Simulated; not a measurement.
The gradient vanishes at this geometry of C3H6Ge2 (point group C1).

```xyz
11

C      0.2714    -1.0408    -0.5551
C      0.9811    -0.9064     0.5520
C      0.6952     0.3934    -0.0838
Ge    -0.7182     1.6045     0.5665
Ge    -0.1379    -2.1116    -2.1255
H      1.6021    -1.4091     1.2884
H      1.5185     0.9179    -0.5955
H     -1.8109     0.7611     1.2678
H     -1.3463     2.3711    -0.6273
H     -0.1471     2.6459     1.5662
H     -0.9081    -3.2259    -1.2536
```
Charge 0, spin multiplicity 1.

**Question.** Minimum or saddle, according to PBE/def2-TZVP, restricted as run?

**Answer.** Minimum. Harmonic wavenumbers (cm⁻¹): 48, 64, 161, 195, 210, 265 (the lowest ones). Another start of this set ends 2.57 eV lower at this level (C1=[CH][GeH2][Ge][CH2]1; Cs).
